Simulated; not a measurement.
Consider the formal exchange of groups at the Sn–B bond: `C[B]([SiH3])[SnH3]` + `CC1=CC1F` → `CC1=C[CH]1[SnH3]` + `CB(F)[SiH3]`.

Computed with an electronic-structure code on PBE0-D4/def2-TZVP structures; ΔE is electronic, products minus reactants. CCSD(T)/CBS is the MP2 limit (def2-TZVPP, def2-QZVPP) plus CCSD(T) − MP2 in def2-TZVPP, frozen cores. Functionals use def2-TZVPP. def2 core potentials past Kr. For Sn outer-core shells are correlated without core-valence functions, which leaves a few kJ/mol of doubt a bond.

`C[B]([SiH3])[SnH3]`:

Z-matrix (Å, degrees):
```
C
B 1 1.551
H 1 1.093 2 115.5
H 1 1.092 2 116.4 3 131.7
H 1 1.107 2 102.1 3 -113.7
Si 2 2.013 1 122.3 3 23.7
Sn 2 2.263 1 120.0 3 -158.5
H 6 1.495 2 105.8 1 -102.2
H 6 1.490 2 112.6 1 140.8
H 6 1.492 2 114.4 1 16.3
H 7 1.713 2 110.0 1 -97.3
H 7 1.711 2 112.7 1 144.0
H 7 1.714 2 112.7 1 22.1
```

`CC1=CC1F`:

```xyz
10

C     0.355    1.247   -0.729
C     0.117    0.066    0.110
C     0.482   -0.766    1.044
C    -0.781   -1.054    0.378
F    -0.827   -2.097   -0.545
H     0.387    0.953   -1.781
H    -0.466    1.962   -0.622
H     1.293    1.742   -0.473
H     1.204   -1.080    1.779
H    -1.764   -0.974    0.839
```

`CC1=C[CH]1[SnH3]`:

Cartesian coordinates in Å:
```
C -0.908 -1.766 0.775
C 0.226 -0.963 0.315
C 1.330 -0.805 -0.329
C 0.792 0.432 0.339
Sn -0.105 2.029 -0.783
H -0.840 -2.797 0.427
H -0.960 -1.763 1.867
H -1.846 -1.332 0.413
H 2.119 -1.198 -0.948
H 1.277 0.766 1.260
H -1.146 2.988 0.184
H -1.017 1.341 -2.061
H 1.078 3.069 -1.458
```

`CB(F)[SiH3]`:

```xyz
10

C    -1.073   -0.867    0.810
B     0.173   -0.674   -0.103
F     0.826   -1.751   -0.535
Si    0.912    1.135   -0.706
H    -1.947   -0.384    0.356
H    -1.310   -1.913    1.015
H    -0.923   -0.341    1.761
H     2.305    1.314   -0.207
H     0.089    2.267   -0.198
H     0.947    1.213   -2.193
```

CCSD(T)/CBS gives -39.6 kcal/mol.

**Question.** Another level gave -41.7 kcal/mol. Which?
A. CCSD(T)/def2-TZVPP
B. SCS-MP2/def2-TZVPP
C. r2SCAN/def2-TZVPP
D. PBE-D4/def2-TZVPP

**Answer.** B. SCS-MP2/def2-TZVPP -41.7, PBE-D4 -36.4, r2SCAN -37.7, CCSD(T)/def2-TZVPP -40.1 kcal/mol.

Largest T1 diagnostic among the species: 0.014.

In def2-TZVPP, CCSD(T) changes the Hartree–Fock value by −0.8 kcal/mol (the triples alone add −0.3 kcal/mol) and MP2 changes it by −2.9 kcal/mol.

CCSD(T)/CBS has its own doubt, a few kJ/mol and more with outer-core shells, so smaller differences from it don't rank the levels.

Wall times of runs on species here (10 to 13 atoms): PBE-D4/def2-TZVPP single point (4 runs), 2.6 to 3.5 s each on 2 to 4 threads, plus one NVIDIA H100 GPU for one of the runs; PBE0-D4/def2-TZVP relaxation (4 runs), 23 to 91 s each on 2 to 4 threads, plus one NVIDIA H100 GPU for one of the runs; MP2/def2-QZVPP single point (4 runs), 3.9 to 56 s each on 2 to 4 threads, plus one NVIDIA H100 GPU for one of the runs; PBE0-D4/def2-TZVP vibrational analysis (2 runs), 2.4 min each on 2 threads. They ran on various AMD EPYC and Arm Neoverse processors (where recorded). Some hosts and some GPUs were shared, and the program was a development build.
